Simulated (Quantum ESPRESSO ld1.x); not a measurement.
Results of a calculation; reference values are marked as such.
Task: Ra IV, 85 electrons, occupied as [Hg] 6p5 (the NIST ground configuration). Code: ld1.x of Quantum ESPRESSO 7.5. Model: Dirac Kohn-Sham, PW91, spin-unpolarised, spherical densities, point nucleus; open shells fill j = l - 1/2 first. Some entries of the table are withheld. Estimate them.

orbital,occ.,eigenvalue (hartree),r(max) (bohr),<1/r> (bohr^-1)
1s1/2,2,-3823.96,0.008768,113.8
2s1/2,2,-702.737,0.05186,28.49
2p1/2,2,-676.540,0.03742,28.40
2p3/2,4,-563.447,0.04586,21.65
3s1/2,2,-174.946,0.1461,10.40
3p1/2,2,-163.087,0.1356,10.30
3p3/2,4,-137.343,0.1525,8.523
3d3/2,4,-118.311,(1),8.426
3d5/2,6,-112.975,(2),8.052
4s1/2,2,-43.5838,0.3263,4.445
4p1/2,2,-38.3227,0.3229,4.332
4p3/2,4,-31.7677,0.3561,3.719
4d3/2,4,-23.3153,0.3450,3.533
4d5/2,6,-22.0985,0.3547,3.402
4f5/2,6,-11.0347,0.3059,3.112
4f7/2,8,-10.7322,0.3102,3.063
5s1/2,2,-9.76289,0.6895,1.929
5p1/2,2,(3),(4),1.814
5p3/2,4,(5),(6),1.590
5d3/2,4,(7),(8),1.354
5d5/2,6,(9),(10),1.306
6s1/2,2,-2.13264,(11),0.7985
6p1/2,2,-1.59840,1.667,0.7037
6p3/2,3,-1.36918,1.856,0.6218
6d3/2,0,-0.75062,2.452,0.4480
6d5/2,0,-0.72901,2.526,0.4352
7s1/2,0,-0.72859,3.421,0.3560
5f5/2,0,-0.68093,1.352,0.7030
5f7/2,0,-0.66694,1.384,0.6863
7p1/2,0,-0.58261,3.907,0.3155
7p3/2,0,-0.52990,4.188,0.2936

Result: 
(1) 3d3/2 r(max) (bohr): 0.1177
(2) 3d5/2 r(max) (bohr): 0.1222
(3) 5p1/2 eigenvalue (hartree): -7.80803
(4) 5p1/2 r(max) (bohr): 0.7140
(5) 5p3/2 eigenvalue (hartree): -6.36807
(6) 5p3/2 r(max) (bohr): 0.7866
(7) 5d3/2 eigenvalue (hartree): -3.53706
(8) 5d3/2 r(max) (bohr): 0.8674
(9) 5d5/2 eigenvalue (hartree): -3.33221
(10) 5d5/2 r(max) (bohr): 0.8925
(11) 6s1/2 r(max) (bohr): 1.511

Run time: the calculation behind this took 0.92 s of wall time on one thread (processor not recorded).
